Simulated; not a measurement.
Input (PBE0/def2-SVP):

Input:
```yaml
crystal:
  periodic: [false, false, false]
  atoms:
    - {symbol: Ga, position_ang: [-0.00000000, -0.00000000, -0.38781025]}
    - {symbol: F, position_ang: [0.00000000, 0.00000000, 1.33579087]}
basis:
  gaussian:
    orbitals: def2-SVP
hamiltonian:
  xc: {name: PBE0}
total_charge: 1
magnetization: {spin_polarized: true, initial_magnetization: 1}
```

Output:

```
Functional definition: PBE0
integrals: 0.01 GiB planned
445 factors; integrals over basis functions are off by at most 7.6e-4 eV
mean field: 0.16 GiB planned
mean field evaluation 1: about -55050.2232 eV, gradient 6.9e1 eV
mean field evaluation 2: about -54805.4329 eV, gradient 1.7e2 eV
mean field evaluation 4: about -55067.4467 eV, gradient 2.1e0 eV
mean field evaluation 8: about -55067.4875 eV, gradient 6.3e-1 eV
mean field evaluation 16: about -55067.4892 eV, gradient 8.0e-5 eV
mean field -55067.48919504 eV, -2023.6929018329 hartree, gradient 8.0e-5 eV, S^2 0.753874; 0 other end points of the search recorded, 0 dependent functions left out
reference -55067.48921925 eV, -2023.6929027227 hartree; 20, 19 occupied and 26, 27 virtual orbitals, 445 factors
Total energy: -55067.48921925 eV, -2023.6929027227 hartree
```
